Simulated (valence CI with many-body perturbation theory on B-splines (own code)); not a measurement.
E1 line list for Pa IX

Computed by valence CI with perturbative core correlation (CI+MBPT): five valence electrons over a frozen Dirac-Fock core [Xe] 4f14 5d10, radial functions for each j: 7 s, 7 p, 7 d, 7 f, 4 g, 2 h, with the one-electron correlation potential Σ1 (screened to all orders), the two-electron term Σ2, the three-electron term Σ3, Breit, model QED; selected single and double excitations, second order for the rest, scaled by the run's own slope (own B-spline code, finite nucleus).

No measured levels were compared; by estimate levels hold to about 250 cm⁻¹ or 0.2 % of their energy and the worst to 1 %, as in measured heavy ions of charge 2 to 7; those with d or f electrons hold less well. Among the levels kept, up to 1800 cm⁻¹ of a level comes from second order outside the variational space, and about a tenth of that is noise between levels of different J, which matters for small intervals.

Lines 201 to 250 of 521 in falling wavelength, among levels below 430170 cm⁻¹, chosen from the strongest by gf and those to the six lowest levels. Wavelengths and rates use the calculated energies, so an error of 400 cm⁻¹ moves a line at 43.20 nm by 0.17 % and its rate by three times that or more. Electric multipoles are in the length gauge, E1 and E2 with the static RPA response of the core. Weak lines are less certain than strong ones. Lines between different terms over intervals too small for the method are left out, as are lines whose strength nearly cancels. Where a level lies close to another of its J and parity, the split of strength between their lines is uncertain. The highest levels of a list are the least certain.

Levels are named by their leading jj configuration (3d3/2^4 stands for four electrons in 3d with j = 3/2), which in mixed levels can hold well under half, so a name can repeat and another be missing. Letters in brackets count levels of one name in rising energy.

```
λ vac (nm)                                Upper                               Lower   A (s⁻¹)  log gf  Branch %
     43.20   (5f7/2 6s 6p1/2^2 6p3/2) J=5/2 [a]          (5f7/2 6s^2 6p1/2^2) J=7/2  2.62e+08   -1.36       2.3
     43.20       (5f5/2 6s^2 6p1/2 6d5/2) J=9/2  (5f7/2 6s^2 6p1/2 6p3/2) J=7/2 [a]  7.69e+08   -0.67       7.7
     43.17   (5f5/2 6s^2 6p1/2 6d5/2) J=5/2 [a]  (5f5/2 6s^2 6p1/2 6p3/2) J=5/2 [b]  2.15e+09   -0.44      12.1
     43.17      (5f5/2 6s^2 6p1/2 6d5/2) J=11/2  (5f7/2 6s^2 6p1/2 6p3/2) J=9/2 [b]  5.09e+08   -0.77       2.8
     43.12       (5f5/2 6s^2 6p1/2 6d5/2) J=9/2      (5f5/2 6s^2 6p1/2 6p3/2) J=9/2  4.97e+08   -0.86       5.0
     43.07   (5f5/2 6s 6p1/2^2 6p3/2) J=5/2 [a]          (6s^2 6p1/2 6p3/2^2) J=5/2  3.65e+08   -1.22      15.1
     43.03   (5f5/2 5f7/2 6s 6p1/2^2) J=7/2 [b]  (5f7/2 6s^2 6p1/2 6p3/2) J=5/2 [b]  9.57e+08   -0.67       7.1
     42.97       (5f7/2 6s 6p1/2 6p3/2^2) J=9/2  (5f5/2 6s^2 6p1/2 6p3/2) J=7/2 [a]  4.57e+08   -0.90      15.7
     42.80       (5f5/2 6s^2 6p1/2 6d5/2) J=7/2  (5f7/2 6s^2 6p1/2 6p3/2) J=7/2 [b]  1.17e+09   -0.59       4.8
     42.78           (6s^2 6p3/2^2 6d5/2) J=5/2      (5f7/2 6s^2 6p1/2 6p3/2) J=3/2  7.45e+08   -0.91       7.9
     42.77   (5f5/2 6s 6p1/2^2 6p3/2) J=5/2 [b]          (6s^2 6p1/2 6p3/2^2) J=5/2  3.86e+08   -1.20       5.2
     42.75   (5f5/2 6s^2 6p1/2 6d5/2) J=5/2 [a]  (5f7/2 6s^2 6p1/2 6p3/2) J=5/2 [a]  6.75e+08   -0.95       3.8
     42.72   (6s^2 6p1/2 6p3/2 6d5/2) J=3/2 [b]          (6s^2 6p1/2 6p3/2^2) J=1/2  3.02e+09   -0.48      17.5
     42.70           (6s^2 6p3/2^2 6d3/2) J=7/2  (5f5/2 6s^2 6p1/2 6p3/2) J=5/2 [b]  9.23e+08   -0.69       2.7
     42.65  (5f7/2 6s 6p1/2 6p3/2^2) J=11/2 [c]  (5f7/2 6s^2 6p1/2 6p3/2) J=9/2 [a]  4.62e+08   -0.82      17.7
     42.58           (6s^2 6p3/2^2 6d5/2) J=9/2  (5f7/2 6s^2 6p1/2 6p3/2) J=7/2 [a]  8.15e+08   -0.65      12.8
     42.55   (5f5/2 6s^2 6p1/2 6d5/2) J=5/2 [a]  (5f5/2 6s^2 6p1/2 6p3/2) J=3/2 [b]  2.63e+09   -0.37      14.8
     42.51   (5f7/2 6s 6p1/2 6p3/2^2) J=3/2 [b]  (5f5/2 6s^2 6p1/2 6p3/2) J=3/2 [b]  1.42e+09   -0.81      10.3
     42.51           (6s^2 6p3/2^2 6d5/2) J=9/2      (5f5/2 6s^2 6p1/2 6p3/2) J=9/2  7.42e+08   -0.70      11.7
     42.39   (5f5/2 6s 6p1/2 6p3/2^2) J=7/2 [c]  (5f5/2 6s^2 6p1/2 6p3/2) J=7/2 [b]  6.38e+08   -0.86       2.9
     42.37   (5f5/2 5f7/2 6s 6p1/2^2) J=9/2 [a]  (5f7/2 6s^2 6p1/2 6p3/2) J=7/2 [b]  8.52e+08   -0.64      10.1
     42.29           (6s^2 6p3/2^2 6d3/2) J=7/2  (5f7/2 6s^2 6p1/2 6p3/2) J=5/2 [a]  1.33e+09   -0.54       3.9
     42.28      (5f7/2^2 6s 6p1/2^2) J=13/2 [a]     (5f7/2 6s^2 6p1/2 6p3/2) J=11/2  6.42e+09    0.38      92.3
     42.28   (5f7/2 6s^2 6p1/2 6d5/2) J=9/2 [b]  (5f7/2 6s^2 6p1/2 6p3/2) J=9/2 [b]  6.06e+08   -0.79       3.0
     42.27   (5f5/2 6s 6p1/2^2 6p3/2) J=5/2 [a]          (6s^2 6p1/2 6p3/2^2) J=3/2  1.57e+08   -1.60       6.5
     42.18   (5f7/2 6s 6p1/2^2 6p3/2) J=5/2 [a]          (5f5/2 6s^2 6p1/2^2) J=5/2  1.08e+09   -0.76       9.6
     42.07   (5f7/2 6s^2 6p1/2 6d3/2) J=7/2 [b]  (5f5/2 6s^2 6p1/2 6p3/2) J=5/2 [b]  6.36e+08   -0.87       1.7
     42.04   (5f5/2 6s^2 6p1/2 6d3/2) J=3/2 [b]  (5f5/2 6s^2 6p1/2 6p3/2) J=3/2 [a]  1.32e+09   -0.86       2.5
     42.02       (6s^2 6p1/2 6p3/2 6d5/2) J=1/2          (6s^2 6p1/2 6p3/2^2) J=1/2  4.56e+09   -0.62      19.6
     42.01   (5f7/2 6s 6p1/2^2 6p3/2) J=9/2 [a]          (5f7/2 6s^2 6p1/2^2) J=7/2  2.54e+08   -1.17      21.9
     41.97   (5f5/2 6s 6p1/2^2 6p3/2) J=5/2 [b]          (6s^2 6p1/2 6p3/2^2) J=3/2  1.73e+09   -0.56      23.2
     41.90       (5f7/2 6s 6p1/2^2 6p3/2) J=3/2          (6s^2 6p1/2 6p3/2^2) J=1/2  2.89e+09   -0.52      23.3
     41.87           (5f5/2^2 6s 6p1/2^2) J=7/2  (5f5/2 6s^2 6p1/2 6p3/2) J=5/2 [a]  6.17e+08   -0.89       2.6
     41.86   (5f5/2 5f7/2 6s 6p1/2^2) J=7/2 [b]  (5f7/2 6s^2 6p1/2 6p3/2) J=9/2 [b]  5.10e+08   -0.97       3.8
     41.81      (5f5/2 5f7/2 6s 6p1/2^2) J=11/2  (5f7/2 6s^2 6p1/2 6p3/2) J=9/2 [a]  2.77e+09   -0.06      56.4
     41.81   (5f5/2 6s 6p1/2^2 6p3/2) J=3/2 [a]          (6s^2 6p1/2 6p3/2^2) J=3/2  1.15e+09   -0.92      40.7
     41.81   (5f5/2 5f7/2 6s 6p1/2^2) J=7/2 [a]  (5f5/2 6s^2 6p1/2 6p3/2) J=5/2 [b]  1.98e+09   -0.38      14.1
     41.80   (5f5/2 6s^2 6p1/2 6d5/2) J=1/2 [b]      (5f5/2 6s^2 6p1/2 6p3/2) J=1/2  3.69e+09   -0.71      15.1
     41.78   (5f5/2 6s^2 6p1/2 6d3/2) J=5/2 [b]  (5f5/2 6s^2 6p1/2 6p3/2) J=3/2 [a]  7.13e+08   -0.95       3.4
     41.73   (5f7/2 6s^2 6p1/2 6d3/2) J=9/2 [b]  (5f7/2 6s^2 6p1/2 6p3/2) J=9/2 [a]  4.39e+08   -0.94       1.0
     41.68   (5f5/2 5f7/2 6s 6p1/2^2) J=9/2 [b]  (5f7/2 6s^2 6p1/2 6p3/2) J=9/2 [b]  6.23e+08   -0.79       5.0
     41.68   (5f7/2 6s^2 6p1/2 6d3/2) J=7/2 [b]  (5f7/2 6s^2 6p1/2 6p3/2) J=5/2 [a]  1.12e+09   -0.63       3.1
     41.61   (5f7/2 6s 6p1/2 6p3/2^2) J=3/2 [c]  (5f7/2 6s^2 6p1/2 6p3/2) J=5/2 [a]  2.12e+09   -0.66      12.1
     41.61   (6s^2 6p1/2 6p3/2 6d3/2) J=5/2 [b]          (6s^2 6p1/2 6p3/2^2) J=5/2  2.41e+08   -1.42       0.5
     41.60       (5f5/2 6s^2 6p1/2 6d5/2) J=9/2  (5f5/2 6s^2 6p1/2 6p3/2) J=7/2 [a]  3.15e+09   -0.09      31.6
     41.60           (5f5/2^2 6s 6p1/2^2) J=7/2  (5f5/2 6s^2 6p1/2 6p3/2) J=7/2 [a]  1.54e+09   -0.49       6.5
     41.58   (5f5/2 6s 6p1/2 6p3/2^2) J=7/2 [c]  (5f7/2 6s^2 6p1/2 6p3/2) J=7/2 [b]  1.67e+09   -0.46       7.6
     41.48   (5f5/2 5f7/2 6s 6p1/2^2) J=9/2 [b]  (5f5/2 6s^2 6p1/2 6p3/2) J=7/2 [b]  5.17e+09    0.12      41.6
     41.36       (6s^2 6p3/2^2 6d3/2) J=3/2 [b]  (5f5/2 6s^2 6p1/2 6p3/2) J=5/2 [b]  1.67e+09   -0.77       4.7
     41.31   (6s^2 6p1/2 6p3/2 6d5/2) J=3/2 [b]          (5f5/2 6s^2 6p1/2^2) J=5/2  5.37e+08   -1.26       3.1
```

Q: How does gf follow from A for the line at 42.75 nm?

A: gf = 1.4992 × (2J+1)_upper × A / σ², with σ = 233899 cm⁻¹ and 2J+1 = 6: gf = 0.111.

Run time: the run behind this took 20 min on one thread of Intel Xeon 6975P-C (Granite Rapids). The host was shared with other jobs.
